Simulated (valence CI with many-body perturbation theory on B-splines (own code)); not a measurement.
# Valence orbitals of No80+

Method: valence CI with perturbative core correlation (CI+MBPT): four valence electrons over a frozen Dirac-Fock core [Ar], radial functions for each j: 7 s, 7 p, 8 d, 6 f, 4 g, 1 h, with the one-electron correlation potential Σ1 (screened to all orders), the two-electron term Σ2, the three-electron term Σ3, Breit, model QED; selected single and double excitations, second order for the rest, scaled by the run's own slope (own B-spline code, finite nucleus).

No measured spectrum was set against this ion. As an estimate, large intervals hold to a few tenths of a per cent, small ones and those within an open d or f shell to about a per cent. Excitations out of the core, of the other parity, are not computed and may begin above about 374 eV (a cautious bound); beyond it only levels of the ground parity were kept, without lifetimes. Only levels of the ground parity were solved; by the run's estimate the other parity begins above the list, which can be wrong where configurations are misplaced.

These are the spectroscopic orbitals of the CI (the correlating ones are not listed), shaped by the core and the other valence electrons. h is the expectation value of the core's Dirac-Fock operator, without the valence repulsion; Σ1 is computed up to l = 3 at one energy for each symmetry, that of its lowest orbital but kept below the first core excitation, so for empty shells it is not the orbital's own correlation shift; Breit and QED include the response of the core.

| Orbital | h (hartree) | Σ1 (cm⁻¹) | Breit (cm⁻¹) | QED (cm⁻¹) | ⟨r⟩ (bohr) |
| --- | --- | --- | --- | --- | --- |
| 4s1/2 | -274.66 | -10143 | 62019 | 48835 | 0.2336 |
| 5s1/2 | -168.2 | -3817 | 29232 | 23824 | 0.3820 |
| 6s1/2 | -113.45 | -1902 | 15776 | 13250 | 0.5679 |
| 4p1/2 | -269.26 | -12316 | 98487 | 9142 | 0.2269 |
| 5p1/2 | -165.53 | -4504 | 47464 | 4514 | 0.3769 |
| 6p1/2 | -111.94 | -2241 | 25481 | 2527 | 0.5644 |
| 4p3/2 | -244.42 | -10054 | 44887 | 10228 | 0.2521 |
| 5p3/2 | -153.36 | -3973 | 22490 | 5198 | 0.4082 |
| 6p3/2 | -105.1 | -2030 | 14806 | 2964 | 0.6022 |
| 3d3/2 | -435.45 | -24243 | 108135 | -5065 | 0.1104 |
| 4d3/2 | -237.68 | -12519 | 42144 | -1142 | 0.2342 |
| 5d3/2 | -150.08 | -4927 | 20825 | -444 | 0.3937 |
| 3d5/2 | -422.68 | -18162 | 58600 | 1057 | 0.1156 |
| 4d5/2 | -232.6 | -10965 | 23054 | 1080 | 0.2404 |
| 5d5/2 | -147.52 | -4197 | 11377 | 649 | 0.4014 |
| 4f5/2 | -226.9 | -30364 | 8566 | -1647 | 0.2102 |
| 5f5/2 | -144.87 | -11566 | 3782 | -775 | 0.3734 |
| 4f7/2 | -224.91 | -20390 | 2251 | -459 | 0.2132 |
| 5f7/2 | -143.81 | -7884 | 1240 | -172 | 0.3770 |
| 5g7/2 | -142.28 |  | 840 | -280 | 0.3336 |
| 5g9/2 | -141.74 |  | 65.9 | 31.6 | 0.3357 |

Among the shells of the start configuration 3d4, Σ1 is largest in size for 3d3/2, where it is 0.025 % of h.

Lowest root of each symmetry, sizes in configuration state functions:

| J | Parity | Roots | Reference | Variational | Second order | Change by selected CI (cm⁻¹) | Change by second order (cm⁻¹) |
| --- | --- | --- | --- | --- | --- | --- | --- |
| 0 | even | 4 | 39 | 4272 | 6729 | -16282 | -1 |
| 1 | even | 3 | 94 | 10450 | 1586 | -13679 | -1 |
| 2 | even | 6 | 136 | 16025 | 1615 | -15862 | -1 |
| 3 | even | 4 | 137 | 16626 | 3009 | -15879 | -2 |
| 4 | even | 5 | 123 | 16795 | 2201 | -14514 | -1 |
| 5 | even | 2 | 88 | 13209 | 2630 | -12498 | -4 |
| 6 | even | 2 | 56 | 10505 | 1451 | -12433 | -2 |

Cost: the calculation behind this took 20 s on one thread of Intel Xeon at 2.3 GHz. The host was shared, so the time is rough.
